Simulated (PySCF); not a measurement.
C6H6BF2N.
Numbering: `[NH2:1][c:2]1[cH:3][cH:4][cH:5][cH:6][c:7]1[B:8]([F:9])[F:10]` (hydrogens: H11, H12 on N1; H13 on C3; H14 on C4; H15 on C5; H16 on C6)

Structure used (PBE0-D3(BJ)/def2-SVP), in Å, numbered top down from 1:
```
atom  x, y, z in Å
N1     0.850   -2.007    0.031
C2     0.123   -0.867   -0.098
C3    -1.158   -0.922   -0.690
C4    -1.918    0.224   -0.847
C5    -1.443    1.472   -0.425
C6    -0.189    1.536    0.158
C7     0.618    0.395    0.338
B8     1.983    0.581    1.006
F9     2.824   -0.433    1.242
F10    2.410    1.772    1.398
H11    0.445   -2.894   -0.222
H12    1.737   -1.999    0.511
H13   -1.547   -1.887   -1.027
H14   -2.905    0.145   -1.311
H15   -2.049    2.371   -0.553
H16    0.202    2.499    0.497
```

Computed with TDDFT CAM-B3LYP/def2-SVPD, vertical, gas phase, core orbitals frozen in the response in PySCF 2.14.0, density-fitted response routines.

Kohn–Sham orbitals with the atoms that hold most of them (Löwdin shares over 4%, at most four atoms; ? is withheld):

| orbital | ε (eV) | atoms |
| --- | --- | --- |
| LUMO+2 | 1.05 | C2 20%, C6 16%, C5 15%, C3 12% |
| LUMO+1 | 0.99 | B8 49%, F9 7%, C2 5%, N1 5% |
| LUMO | -0.23 | ? |
| HOMO | ? | ? |
| HOMO-1 | -8.86 | C7 22%, C3 19%, C4 19%, C6 17% |
| HOMO-2 | -10.73 | N1 28%, C5 19%, C6 13%, C4 13% |
| HOMO-3 | -11.02 | C7 16%, C6 11%, C2 11%, C3 10% |

Q: Give the leading atoms of the HOMO.

A: N1 (bonded to C and 2 H) 25%; C5 (bonded to 2 C and H) 18%; C3 (bonded to 2 C and H) 12%; C2 (bonded to 2 C and N) 12%. By element: carbon 42% or more, nitrogen 25%.

Q: Give the leading atoms of the LUMO.

A: C4 (bonded to 2 C and H) 18%; B8 (bonded to C and 2 F) 16%; C7 (bonded to B and 2 C) 14%; C6 (bonded to 2 C and H) 12%. By element: carbon 44% or more, boron 16%.

Q: What is the HOMO energy, and the HOMO–LUMO gap?

A: ε(HOMO) = -7.35 eV; the gap is 7.13 eV (0.2620 hartree).

Q: How does S1 compare with the orbital gap of 7.13 eV?

A: S1 is at 4.19 eV (f = 0.097), 2.94 eV below the gap, made of HOMO→LUMO (95%). Without the coupling terms of the response equations the lowest excitation would equal the gap.

Q: Give energy, strength and leading configuration of S1 and S3, and follow the Löwdin shares of the leading atoms from the occupied to the empty orbital.

A: 
- S1 (4.19 eV, f 0.097), HOMO→LUMO (95%): N1 25% → at most 13%, C5 18% → at most 13%, C4 at most 12% → 18%, B8 at most 12% → 16%
- S3 (5.70 eV, f 0.0013), HOMO→LUMO+1 (78%): N1 25% → 5%, C5 18% → at most 5%, B8 at most 12% → 49%, F9 at most 12% → 7%

Löwdin shares depend on the basis, the more so with diffuse functions.

On one thread, Arm Neoverse V2 (aarch64) (shared host), this took 3.0 min (grids of density and orbitals included) and 1.4 GiB of memory at its peak.
